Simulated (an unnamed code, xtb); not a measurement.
One start relaxed at several levels (xtb for GFN2-xTB, else the unnamed code in def2-TZVP with def2 ECPs; the unnamed code runs restricted): [ZrI3]+ (intended: SMILES [I][Zr+]([I])[I]), every atom displaced at random, sigma 0.10 A.

```xyz
4

Zr    -0.1660     0.3045     0.9623
I      1.4486    -1.9884     0.5698
I     -2.3944    -0.4375    -0.6507
I      1.1118     2.1214    -0.8814
```
Charge +1, spin multiplicity 1.

Bonds are judged by distance (1.2 times the sum of covalent radii, 1.32 for bridging hydrogen, 1.5 where pieces are held stiffly; atoms across a flat four-ring of two O, N, S or halogen bridges, and doubly bridged s-block atoms, are not joined).

```csv
level,first stationary point,lowering from it (kcal/mol),final structure,point group,I–Zr bonds (Å),lowest mode (cm⁻¹),"rough cost (core-s, shared machine)"
GFN2-xTB,minimum,0.0,same bonds,C3v,2.777,45,-
PBE,minimum,0.0,same bonds,C3v,2.630,55,100
PBE0,minimum,0.0,same bonds,C3v,2.611,55,200
```
